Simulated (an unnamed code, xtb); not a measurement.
**Two structures of H3NSi3**

Structure I is a singlet given by its coordinates and structure II is a singlet given by its coordinates. Both are isolated molecules in the gas phase, relaxed with B3LYP-D3(BJ)/def2-SVP.

I (Å):

| atom | x (Å) | y (Å) | z (Å) |
| --- | --- | --- | --- |
| N | 1.2385 | -0.1248 | -0.9414 |
| Si | -0.2667 | -0.4481 | -0.2077 |
| Si | -1.0746 | 0.7670 | 1.4390 |
| Si | 2.5959 | 0.2625 | -1.6634 |
| H | -0.8742 | 2.2361 | 1.2481 |
| H | -2.5218 | 0.4640 | 1.6652 |
| H | -0.5732 | -1.9095 | -0.2466 |

Close contacts (Å): N1–Si2 1.71, N1–Si4 1.59, Si2–Si3 2.20, Si2–H7 1.49, Si3–H5 1.49, Si3–H6 1.50.

II (Å):

```yaml
atoms:
  - { symbol: N, position_ang: [2.3608, 2.0140, -0.7263] }
  - { symbol: Si, position_ang: [0.7844, -0.5287, -1.1508] }
  - { symbol: Si, position_ang: [2.7885, 0.7133, -1.7644] }
  - { symbol: Si, position_ang: [2.0633, 3.2786, 0.2036] }
  - { symbol: H, position_ang: [0.6021, -1.8636, -1.8050] }
  - { symbol: H, position_ang: [-0.4117, 0.3132, -1.4792] }
  - { symbol: H, position_ang: [0.7959, -0.7401, 0.3333] }
```

Close contacts (Å): N1–Si3 1.72, N1–Si4 1.60, Si2–Si3 2.44, Si2–H5 1.50, Si2–H6 1.50, Si2–H7 1.50.

Energies in hartree; the thermal terms are from B3LYP-D3(BJ)/def2-SVP harmonic frequencies (ideal gas, rigid rotor, one conformer each, 298.15 K, 1 atm) and include the zero-point energy:

```
                               I           II
E, CCSD(T)/def2-TZVP  −923.577399  −923.580814
   zero-point energy     0.029456     0.029614
        H(298 K) − E     0.036884     0.037218
        G(298 K) − E    −0.001314    −0.002023
```

Q: Work out ΔE, ΔE₀, ΔH and ΔG for I → II in kcal/mol (1 Eh = 627.51 kcal/mol) and the equilibrium ratio [II]/[I].

A: 1. ΔE = −923.580814 − (−923.577399) = −0.003415 Eh = −2.14 kcal/mol.
2. ΔE₀ = ΔE + ΔZPE = −0.003415 + (+0.000158) Eh = −2.04 kcal/mol.
3. ΔH = ΔE + (+0.000334) Eh = −1.93 kcal/mol.
4. ΔG = ΔE + (−0.000709) Eh = −2.59 kcal/mol, so ΔS = (ΔH − ΔG)/T = +9.2 J/(mol K).
5. kT = 0.9442 mEh, so K = [II]/[I] = exp(−ΔG/kT) = exp(+4.37) ≈ 79.

Structure II is favoured at this temperature. An error of 1 kcal/mol in ΔG would change K by a factor of 5.4. r2SCAN-D4/def2-SVP gave ΔE the other sign. Large T1 diagnostics make the coupled-cluster value less sure. Mirror images and further conformers aren't counted.

Other levels gave ΔE = −11.3 (GFN2-xTB); −28.7 (HF/STO-3G, GFN2-xTB geometries); +3.1 (r2SCAN-D4/def2-SVP, GFN2-xTB geometries); −3.8 (B3LYP-D3(BJ)/def2-SVP); −8.1 (HF/def2-TZVP); −2.1 (MP2/def2-TZVP) kcal/mol. The correlated steps freeze 16 core orbitals. Programs: unnamed code, xtb 6.7.1.

Wall time of the runs with 7 atoms in the input: unnamed code (10 runs), 0.16 to 49 s each. They ran on 2 threads of Intel Xeon Platinum 8488C (Sapphire Rapids). Each time covers all that its run computed. The hosts were shared, so the times are rough. The unnamed code was a development build.
